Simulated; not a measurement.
One geometry of BeMe(SeMe) (C2H6BeSe), several levels of theory.

```yaml
crystal:
  periodic: [false, false, false]
  atoms:
    - {symbol: Be, position_ang: [0.263305, -0.846462, 0.348742]}
    - {symbol: C, position_ang: [0.320509, -0.834490, 2.023253]}
    - {symbol: H, position_ang: [-0.678008, -0.739083, 2.486999]}
    - {symbol: H, position_ang: [0.937469, -0.009015, 2.422805]}
    - {symbol: H, position_ang: [0.759966, -1.767411, 2.423148]}
    - {symbol: Se, position_ang: [0.204430, -0.867631, -1.690250]}
    - {symbol: C, position_ang: [-0.373714, 1.011097, -1.947895]}
    - {symbol: H, position_ang: [-1.384627, 1.165123, -1.550616]}
    - {symbol: H, position_ang: [-0.382811, 1.178165, -3.032471]}
    - {symbol: H, position_ang: [0.333471, 1.709696, -1.483716]}
basis:
  gaussian: {orbitals: def2-TZVP, initial_orbitals: start.molden}
hamiltonian: {xc: {name: LC-wPBE}}
scf: {omitted_lower_state_checks: [starts]}
output: {orbitals: {seedname: orbitals}}
```

The file start.molden holds the orbitals of an earlier run on this structure, at another level or in another basis.

```sh
$ dft run in.yaml --threads 4 --pin off --events-out ev --progress --plain --max-ram 3916MiB
```

Output, abridged:

```
Functional definition: LC-wPBE
1152 factors; their error is unknown
400 factors; integrals over basis functions are off by at most 2.8e-5 eV
mean field evaluation 1: about -67913.9323 eV, gradient 8.8e0 eV
mean field evaluation 2: about -67914.0354 eV, gradient 1.4e-1 eV
mean field evaluation 4: about -67913.9893 eV, gradient 4.6e-4 eV
mean field -67913.98925389 eV, -2495.7930713253 hartree, gradient 1.2e-5 eV, S^2 0.000000; 0 other end points of the search recorded, 0 dependent functions left out
reference -67913.98925390 eV, -2495.7930713255 hartree; 28, 28 occupied and 137, 137 virtual orbitals, 1152 factors
Total energy: -67913.98925390 eV, -2495.7930713255 hartree
Checks for a lower state left out: starts
```

It took 2.7 s on 4 threads of AMD EPYC 7R43 on a shared host.

First input, but with `hamiltonian: {xc: {name: r2SCAN0}, dispersion: d4}` (abridged; 4.2 s):

```
Functional definition: r2SCAN0
mean field -67922.40838846 eV, -2496.1024688138 hartree, gradient 9.2e-6 eV, S^2 0.000000
Total energy: -67922.45613502 eV, -2496.1042234675 hartree
Checks for a lower state left out: starts
```

First input, but with `hamiltonian: {xc: pbe0, dispersion: d4}`, `output: {forces: true, orbitals: {seedname: orbitals}}` (abridged; 4.4 s):

```
Functional definition: PBE0
mean field -67913.56598119 eV, -2495.7775163403 hartree, gradient 5.2e-6 eV, S^2 0.000000
Total energy: -67913.70141345 eV, -2495.7824933842 hartree
Atom 0 force    -0.004949     0.008279    -0.024855 eV/Å
Atom 1 force     0.022969    -0.011693     0.472551 eV/Å
Atom 2 force     0.272591    -0.020767    -0.172400 eV/Å
Atom 3 force    -0.174066    -0.220605    -0.154149 eV/Å
Atom 4 force    -0.119335     0.247526    -0.148484 eV/Å
Atom 5 force    -0.060104     0.209056     0.007197 eV/Å
Atom 6 force    -0.052942     0.164909    -0.063185 eV/Å
Atom 7 force     0.309603    -0.072277    -0.101270 eV/Å
Atom 8 force     0.006985    -0.065487     0.304640 eV/Å
Atom 9 force    -0.200752    -0.238942    -0.120045 eV/Å
Dipole moment:    -0.077415     0.266059     0.109687 e Å
Checks for a lower state left out: starts
```

First input, but with `hamiltonian: {xc: {text: "exchange = 0.50*pbe_x + 0.50*exact_x\ncorrelation = pbe_c"}}` (abridged; 2.5 s):

```
Functional definition: unnamed
mean field -67916.46982940 eV, -2495.8842307939 hartree, gradient 6.7e-6 eV, S^2 0.000000
Total energy: -67916.46985054 eV, -2495.8842315707 hartree
Checks for a lower state left out: starts
```

As the first input, with `hamiltonian: {xc: r2scan, dispersion: d4}` (abridged; 3.5 s):

```
Functional definition: r2SCAN
mean field -67922.75576089 eV, -2496.1152345153 hartree, gradient 1.4e-5 eV, S^2 0.000000
Total energy: -67922.79619790 eV, -2496.1167205479 hartree
Checks for a lower state left out: starts
```

As the first input, with `gaussian: {orbitals: 6-31G}`, `hamiltonian: {xc: {name: B3LYP}, dispersion: d4}` (abridged; 1.3 s):

```
Functional definition: B3LYP
mean field evaluation 16: about -67914.8152 eV, gradient 3.8e-5 eV
mean field -67914.81524852 eV, -2495.8234260680 hartree, gradient 3.8e-5 eV, S^2 0.000000
Total energy: -67915.07194884 eV, -2495.8328596308 hartree
Checks for a lower state left out: starts
```

First input, but with `correlation: {method: mp2}` and without the key `hamiltonian` (abridged; 2.2 s):

```
Functional definition: HF
mean field -67859.21649022 eV, -2493.7802093867 hartree, gradient 3.6e-6 eV, S^2 0.000000
11 core orbitals not correlated: weight in the atoms' cores, before any rotation towards them, 1.000 or more for the frozen orbitals, at most 0.000 for the correlated occupied ones
second order -18.57253248 eV of doubles, -0.00000000 eV of singles
Total energy: -67877.78902270 eV, -2494.4627373664 hartree
Checks for a lower state left out: starts
```

Geometry: r2SCAN-D4/def2-SVP.

The 6-31G sets use Cartesian d functions. LC-ωPBE has ω = 0.4 bohr⁻¹. B3LYP takes the VWN-RPA correlation. Correlated methods freeze 11 core orbitals; core or outer-core shells of Se are correlated, in sets that lack core-valence functions.
